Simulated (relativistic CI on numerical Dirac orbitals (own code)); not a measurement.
**Level scheme of Mt LXXII**

Method of calculation: Dirac-Coulomb-Breit CI, KLI orbitals optimised for each configuration, QED by a radiative potential, unscaled Slater integrals (own radial code, finite nucleus).

Configuration list (outside the closed core [Ar] 3d10): 4s2.4p6.4d2, 4s2.4p6.4d.4f, 4s2.4p5.4d3, 4s2.4p5.4d2.4f, 4s.4p6.4d3, 4s.4p6.4d2.4f, 4s2.4p6.4f.5s, 4s2.4p6.4d.5s, 4s2.4p6.4d.5p, 4s2.4p6.4f2, 4s2.4p5.4f3, 4s.4p6.4f3, 4s2.4p6.4f.5p, 4s2.4p5.4f2.5p, 4s.4p6.4f2.5p. Double excitations out of closed p, d and f shells are left out; levels of such configurations are missing from the list, as are those of other unlisted configurations, and high levels can miss mixing partners.

The lowest level is 4s2.4p6.4d2 3F_2, with 69 % of that term; Hund's rules for 4s2.4p6.4d2 give 3F with J = 2, in agreement.

```tsv
No.	Configuration	Term	J	E (eV)	%	Landé g	Lifetime (s)
1	4s2.4p6.4d2	3F	2	0.000	69	0.775	
2	4s2.4p6.4d2	3P	0	16.426	64		7.52e-02
3	4s2.4p6.4d2	3F	3	138.889	100	1.071	4.06e-08
4	4s2.4p6.4d2	3P	2	145.790	50	1.159	8.87e-08
5	4s2.4p6.4d2	3P	1	148.708	100	1.489	6.51e-08
6	4s2.4p6.4d2	1G	4	148.739	77	1.045	2.68e-05
7	4s2.4p6.4d2	3F	4	283.312	77	1.180	3.15e-08
8	4s2.4p6.4d2	1D	2	289.258	48	1.194	3.07e-08
9	4s2.4p5.4d3	3D°	2	298.543	28	1.075	2.79e-11
10	4s2.4p5.4d3	3P°	1	304.165	24	1.034	1.58e-11
11	4s2.4p5.4d3	3P°	0	304.819	51		2.04e-08
12	4s2.4p6.4d2	1S	0	305.810	64		2.57e-08
13	4s2.4p5.4d3	3F°	3	306.836	26	1.055	5.62e-11
14	4s2.4p5.4d3	5F°	3	429.287	37	1.254	4.20e-11
15	4s2.4p5.4d3	5S°	2	434.002	24	1.447	4.28e-11
16	4s2.4p5.4d3	5G°	4	434.277	30	1.175	7.87e-11
17	4s2.4p5.4d3	5D°	2	438.819	37	1.136	1.59e-11
18	4s2.4p5.4d3	5D°	1	438.975	40	1.017	2.86e-11
19	4s2.4p5.4d3	3G°	5	440.707	34	1.127	3.78e-11
20	4s2.4p5.4d3	5D°	0	440.997	41		2.71e-11
21	4s2.4p5.4d3	3H°	6	441.151	42	1.095	6.66e-03
22	4s2.4p5.4d3	3F°	4	441.354	28	1.062	4.10e-11
23	4s2.4p5.4d3	3G°	3	441.498	43	1.034	3.13e-11
24	4s2.4p5.4d3	3G°	4	447.174	34	1.085	7.49e-11
25	4s2.4p5.4d3	3D°	2	448.338	33	1.200	3.34e-11
26	4s2.4p5.4d3	3S°	1	448.513	32	1.601	1.57e-11
27	4s2.4p5.4d3	3G°	3	450.263	27	1.119	2.01e-11
28	4s2.4p5.4d3	1H°	5	454.252	32	1.059	8.35e-11
29	4s2.4p5.4d3	3G°	3	457.238	39	0.853	1.34e-12
30	4s2.4p5.4d3	3F°	4	461.230	44	1.187	1.03e-10
31	4s2.4p5.4d3	3F°	2	462.717	27	0.981	1.44e-12
32	4s2.4p5.4d3	3P°	2	465.569	24	1.064	2.35e-12
33	4s2.4p5.4d3	3D°	3	472.580	47	1.224	5.26e-11
34	4s2.4p5.4d3	3D°	1	478.117	25	0.907	9.66e-13
35	4s2.4p5.4d3	3D°	1	480.780	42	0.758	2.20e-13
36	4s2.4p6.4d.4f	3H°	4	483.376	82	0.828	9.84e-11
37	4s2.4p6.4d.4f	3F°	2	509.050	34	0.816	1.67e-13
38	4s2.4p6.4d.4f	3G°	3	529.692	50	0.837	1.05e-13
39	4s2.4p6.4d.4f	3G°	4	532.922	38	1.070	2.70e-12
40	4s2.4p6.4d.4f	3D°	1	537.145	27	0.934	1.22e-13
41	4s2.4p6.4d.4f	3F°	3	537.879	39	1.148	1.28e-12
42	4s2.4p6.4d.4f	3H°	5	541.111	57	1.039	3.40e-12
43	4s2.4p6.4d.4f	3P°	2	543.676	47	1.326	2.91e-12
44	4s2.4p5.4d3	5F°	4	569.053	31	1.256	8.51e-11
45	4s2.4p5.4d3	5G°	5	573.845	48	1.221	2.96e-11
```

Energies count from the lowest computed level; ° marks odd parity; lifetimes are radiative, by E1, M1, E2, M2, E3 decay to levels of this space only.

The mean weight of the leading LS term, summed over parents, in these 45 levels is 44 %, and that of the leading jj configuration (from the same eigenvectors) 93 %, so jj coupling describes them better and the LS labels are nominal.

At this charge energies of transitions that change n are usually good to better than 1 %, and those within a shell (Δn = 0) to a few per cent.

LS names give the leading component of a level, which can be under half, so a name can repeat, a term be missing and a line seem to break the LS rules.

Cost: the run behind this took 1.7 s on one thread of Intel Xeon Platinum 8375C (Ice Lake). The host was shared, so the time is rough.
